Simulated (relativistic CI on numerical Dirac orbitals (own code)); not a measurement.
# Inner-shell lines of Fl LXXXV

Calculated at this level of theory: Dirac-Coulomb-Breit CI, KLI orbitals optimised for each configuration, a model potential for QED, unscaled Slater integrals (own radial code, finite nucleus).

CI space (outside the closed core [Ar]): 3d¹⁰4s², 3d⁹4s²4p, 3d⁹4s²4f, 3d⁹4s²5p, 3d⁹4s4p², 3d¹⁰4s4p, 3d⁹4s4p4f. Levels of other configurations are missing.

The table holds the strongest lines. The upper levels have an inner-shell vacancy. Auger decay, open to those above the ionisation limit, is not computed, and radiative decays to configurations outside the model are missing too. Absolute energies can be off by a few tenths of a per cent, so close lines can change order. LS names give the leading component, which can be well under half, for lower levels too. Brackets number the levels in order of energy.

```
E (eV)                Upper              Lower   A (s⁻¹)  gA (s⁻¹)
6185.8  3d⁹4s4p4f ³D1 [106]  3d¹⁰4s4p ³P°0 [2]  2.32e+15  6.97e+15
6186.1  3d⁹4s4p4f ³D2 [108]  3d¹⁰4s4p ³P°1 [3]  2.34e+15  1.17e+16
6186.2  3d⁹4s4p4f ³D1 [109]  3d¹⁰4s4p ³P°1 [3]  2.34e+15  7.01e+15
6189.1   3d⁹4s²4f ¹P°1 [63]    3d¹⁰4s² ¹S0 [1]  2.37e+15  7.11e+15
6191.6  3d⁹4s4p4f ³D3 [252]  3d¹⁰4s4p ³P°2 [4]  2.08e+15  1.46e+16
6191.9  3d⁹4s4p4f ¹D2 [255]  3d¹⁰4s4p ¹P°1 [5]  2.32e+15  1.16e+16
6192.0  3d⁹4s4p4f ³P2 [253]  3d¹⁰4s4p ³P°2 [4]  1.99e+15  9.96e+15
6192.1  3d⁹4s4p4f ¹P1 [256]  3d¹⁰4s4p ¹P°1 [5]  2.39e+15  7.17e+15
6196.1  3d⁹4s4p4f ³P1 [254]  3d¹⁰4s4p ³P°2 [4]  2.32e+15  6.95e+15
6621.3  3d⁹4s4p4f ³D2 [143]  3d¹⁰4s4p ³P°1 [3]  2.15e+15  1.07e+16
6622.5  3d⁹4s4p4f ³D1 [142]  3d¹⁰4s4p ³P°0 [2]  2.46e+15  7.37e+15
6624.3  3d⁹4s4p4f ³D1 [292]  3d¹⁰4s4p ¹P°1 [5]  1.03e+15  3.08e+15
6625.6  3d⁹4s4p4f ³P1 [144]  3d¹⁰4s4p ³P°1 [3]  2.42e+15  7.27e+15
6628.9  3d⁹4s²4f ¹P°1 [125]    3d¹⁰4s² ¹S0 [1]  2.61e+15  7.84e+15
6629.4  3d⁹4s4p4f ³P2 [280]  3d¹⁰4s4p ³P°2 [4]  2.31e+15  1.16e+16
6631.1  3d⁹4s4p4f ³D3 [282]  3d¹⁰4s4p ³P°2 [4]  2.09e+15  1.46e+16
6631.1  3d⁹4s4p4f ¹D2 [299]  3d¹⁰4s4p ¹P°1 [5]  1.82e+15  9.08e+15
6631.7  3d⁹4s4p4f ³P1 [283]  3d¹⁰4s4p ³P°2 [4]  2.56e+15  7.67e+15
6636.1  3d⁹4s4p4f ¹P1 [303]  3d¹⁰4s4p ¹P°1 [5]  1.58e+15  4.73e+15
6637.0  3d⁹4s4p4f ¹D2 [305]  3d¹⁰4s4p ¹P°1 [5]  7.10e+14  3.55e+15
```

Timing: the calculation behind this took 1.3 s on one thread (processor not recorded).
